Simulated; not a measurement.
Consider the formal exchange of groups at the Al–H bond: `[F][AlH][SH]` + `C/C=C/C(=O)OC` → `C[O][Al]([F])[SH]` + `C/C=C/C=O`.

Isolated molecules relaxed with PBE0-D4/def2-TZVP; ΔE leaves out vibrations. CCSD(T)/CBS is the MP2 limit (def2-TZVPP, def2-QZVPP) plus CCSD(T) − MP2 in def2-TZVPP, frozen cores. This one scheme is used for every species. Double bonds are as drawn, so ΔE can hold a change between cis and trans. DFT in def2-TZVPP. B3LYP here is the variant with VWN-RPA as its local correlation; programs differ in this. Each species was taken in one conformer, which may not be the lowest.

`[F][AlH][SH]`:

```xyz
5

F     0.343    2.102   -0.183
Al   -0.207    0.565    0.020
S     1.251   -1.020   -0.237
H    -1.715    0.316    0.378
H     0.328   -1.964    0.022
```

`C/C=C/C(=O)OC`:

```xyz
15

C    -2.766   -1.066    0.407
C    -1.601   -0.356   -0.173
C    -0.378   -0.334    0.349
C     0.707    0.407   -0.314
O     0.615    1.035   -1.338
O     1.852    0.296    0.380
C     2.965    0.980   -0.181
H    -3.580   -0.364    0.613
H    -3.164   -1.796   -0.306
H    -2.512   -1.585    1.332
H    -1.754    0.194   -1.099
H    -0.135   -0.853    1.270
H     2.764    2.050   -0.252
H     3.800    0.793    0.492
H     3.187    0.600   -1.179
```

`C[O][Al]([F])[SH]`:

Cartesian coordinates in Å:
```
C 1.647 0.181 0.705
O 0.488 0.488 -0.015
Al -0.989 -0.187 -0.381
F -1.427 -1.672 0.180
S -2.359 0.925 -1.627
H 1.590 -0.800 1.190
H 2.512 0.183 0.034
H 1.816 0.937 1.478
H -3.279 -0.055 -1.563
```

`C/C=C/C=O`:

```xyz
11

C    -0.954   -1.264   -0.758
C    -0.412    0.025   -0.267
C     0.690    0.181    0.469
C     1.119    1.511    0.892
O     2.097    1.738    1.559
H    -0.333   -2.108   -0.455
H    -1.969   -1.423   -0.381
H    -1.029   -1.259   -1.850
H    -0.970    0.922   -0.536
H     1.303   -0.661    0.779
H     0.458    2.338    0.549
```

(1) Is it downhill or uphill in electronic energy at CCSD(T)/CBS, and by how much? (Best estimate.)

(2) What do these levels give: PBE0-D4, B3LYP-D4, ωB97X-V, ωB97M-V, PBE0, SCS-MP2/def2-TZVPP, CCSD(T)/def2-TZVPP, HF/def2-QZVPP, MP2/def2-QZVPP, SCS-MP2/def2-QZVPP, MP2/CBS(def2), CCSD/CBS(def2)? (An estimate is asked.)

Largest T1 diagnostic among the species: 0.014.

Results:

(1) Computed: Downhill: ΔE = -94.0 kJ/mol.

(2) Computed: PBE0-D4 -81.7, B3LYP-D4 -92.7, ωB97X-V -81.8, ωB97M-V -85.1, PBE0 -82.8, SCS-MP2/def2-TZVPP -98.1, CCSD(T)/def2-TZVPP -91.3, HF/def2-QZVPP -98.4, MP2/def2-QZVPP -98.1, SCS-MP2/def2-QZVPP -100.5, MP2/CBS(def2) -98.7, CCSD/CBS(def2) -97.6 kJ/mol.

Wall times of runs on species here (5 to 15 atoms): PBE0-D4/def2-TZVPP single point (4 runs), 1.1 to 5.5 s each on 2 to 4 threads, plus one NVIDIA H100 GPU for one of the runs; B97M-V/def2-TZVPP single point (3 runs), 2.6 to 9.5 s each on 2 to 4 threads, plus one NVIDIA H100 GPU for one of the runs; MP2/def2-QZVPP single point (2 runs), 8 to 21 s each on 2 to 4 threads, plus one NVIDIA H100 GPU for one of the runs; CCSD(T)/def2-QZVPP single point (2 runs), 15 s to 4.3 min each on 2 threads, plus one NVIDIA H100 GPU for one of the runs. They ran on AMD EPYC 7R13 or Arm Neoverse V1 (where recorded). Some hosts and some GPUs were shared with other jobs. The program was a development build.
